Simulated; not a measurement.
Md2+, 99 electrons, occupied as [Xe] 4f14 5d10 5f13 6s1 6p6 6d1 (not the ground configuration).

All-electron calculation, scalar-relativistic Kohn-Sham, LDA (Slater exchange, Perdew-Zunger correlation), spin-polarised, spherical densities, point nucleus; open shells are filled with parallel spins first (spin-orbit coupling, left out, can overturn this in heavy ions). Program: a radial shooting solver on a logarithmic mesh with Libxc functionals.

Energy parts (hartree):
part                       energy
total                 -35633.7179
kinetic                44049.7544
electron-nucleus      -92154.4259
Hartree                13014.9113
exchange-correlation    -543.9577

Orbitals (lengths in bohr, moments of r in powers of bohr; <r^-3> diverges for s and p1/2):
| orbital | occ. | eigenvalue (hartree) | <r^-3> | <r> |
|---|---|---|---|---|
| 1s up | 1 | -5387.679 | - | 0.01177 |
| 1s down | 1 | -5387.674 | - | 0.01177 |
| 2s up | 1 | -1045.905 | - | 0.04941 |
| 2s down | 1 | -1045.901 | - | 0.04941 |
| 2p up | 3 | -834.5639 | 71520 | 0.04752 |
| 2p down | 3 | -834.5609 | 71520 | 0.04752 |
| 3s up | 1 | -272.0986 | - | 0.1279 |
| 3s down | 1 | -272.0911 | - | 0.1279 |
| 3p up | 3 | -214.7525 | 18010 | 0.1347 |
| 3p down | 3 | -214.7447 | 18010 | 0.1347 |
| 3d up | 5 | -172.5489 | 1816 | 0.1231 |
| 3d down | 5 | -172.5420 | 1816 | 0.1231 |
| 4s up | 1 | -73.36561 | - | 0.2745 |
| 4s down | 1 | -73.35832 | - | 0.2745 |
| 4p up | 3 | -54.74106 | 4974 | 0.3005 |
| 4p down | 3 | -54.73374 | 4974 | 0.3005 |
| 4d up | 5 | -38.67166 | 465.3 | 0.3104 |
| 4d down | 5 | -38.66367 | 465.3 | 0.3104 |
| 4f up | 7 | -22.51059 | 107.6 | 0.2996 |
| 4f down | 7 | -22.50123 | 107.6 | 0.2996 |
| 5s up | 1 | -17.47097 | - | 0.5549 |
| 5s down | 1 | -17.44854 | - | 0.5547 |
| 5p up | 3 | -11.46828 | 1303 | 0.6321 |
| 5p down | 3 | -11.44109 | 1305 | 0.6317 |
| 5d up | 5 | -5.93615 | 102.3 | 0.7295 |
| 5d down | 5 | -5.90289 | 102.6 | 0.7287 |
| 5f up | 7 | -0.92800 | 12.62 | 1.052 |
| 5f down | 6 | -0.88586 | 12.68 | 1.052 |
| 6s up | 1 | -3.01368 | - | 1.217 |
| 6s down | 0 | -2.96481 | - | 1.218 |
| 6p up | 3 | -1.62594 | 197.8 | 1.545 |
| 6p down | 3 | -1.58153 | 196.0 | 1.550 |
| 6d up | 1 | -0.56342 | 6.678 | 2.463 |
| 6d down | 0 | -0.53068 | 6.419 | 2.500 |

The highest occupied level is 6d up at -15.331 eV. The configuration is held as typed, so some empty levels lie below it. Spin moment in Bohr magnetons: 3. Summed over all electrons, <r^2> = 55.53 bohr^2, which gives a Langevin (diamagnetic) susceptibility term of -44 x 10^-6 cm^3/mol.

Timing: the calculation behind this took 0.59 s (wall time) on one thread (processor not recorded).
